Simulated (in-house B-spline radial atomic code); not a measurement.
**KLI/ALDAx excitations of No**

Method: KLI/ALDAx. Computed with a B-spline radial code for spherical atoms: linear response of the closed shell [Rn] 5f14 7s2 with the adiabatic LDA exchange kernel on the exchange-only KLI potential; scalar-relativistic (spin-free one-electron X2C), finite nucleus, no spin-orbit coupling, no double excitations, S, P, D and F terms only; shells from n = 5 respond. Only terms of natural parity with L up to 3 were computed.

Spin-orbit coupling is strong here, so these LS terms don't match observed levels.

Command:
```bash
python run_td.py task.json out
```
Settings (radii: box in bohr, nucleus in fm):
```
Z                        102
electrons                102
configuration            [Rn] 5f14 7s2
hamiltonian              x2c
method                   kli
box_radius               75
rms_radius               5.89892
intervals                111
```

Cost of the run: 9.2 s on 1 thread of Arm Neoverse N1, with other jobs on the host.

The lowest states, in the order of their Tamm-Dancoff energies; the method's threshold (minus the highest occupied level) is 5.629 eV. Labels give the largest channel, * marks a mixed state, and oscillator strengths are full-response dipole values. Semilocal kernels can invert the small singlet-triplet splittings of Rydberg terms. Energies in eV:

```tsv
state	full response	Tamm-Dancoff	oscillator strength
7s → 7p 3P	2.057	2.191	-
7s → 6d 3D	2.892	2.993	-
7s → 7p 1P	3.227	3.297	1.51
7s → 8s 3S	3.413	3.429	-
7s → 8s 1S	3.769	3.783	-
7s → 6d 1D	?	?	-
7s → 8p 3P	?	?	-
7s → 7d 3D	4.388	4.399	-
7s → 8p 1P	4.410	4.430	0.221
7s → 9s 3S	4.534	4.538	-
7s → 7d 1D	4.578	4.585	-
7s → 9s 1S	4.642	4.647	-
7s → 6f 3F	4.729	4.731	-
7s → 6f 1F	4.741	4.742	-
7s → 9p 3P	4.822	4.826	-
```

Problem. Where does 7s → 8p 3P lie?

Solution. At 4.187 eV in full response, 4.200 eV in Tamm-Dancoff.

Problem. Where does 7s → 6d 1D lie?

Solution. At 3.776 eV in full response, 3.792 eV in Tamm-Dancoff.

Problem. How large is the singlet-triplet splitting of 7s → 7p (P terms) in Tamm-Dancoff?

Solution. 1.11 eV, from the unrounded values.

Problem. What polarisabilities and dispersion coefficient does the method give?

Solution. Dipole 134.1 bohr³, quadrupole 2953 bohr⁵, C6 1916 hartree·bohr⁶ for two such species. Recommended dipole value: 110 ± 6 bohr³ (Schwerdtfeger and Nagle, table of static dipole polarizabilities (2023 update)), which includes relativity and correlation.
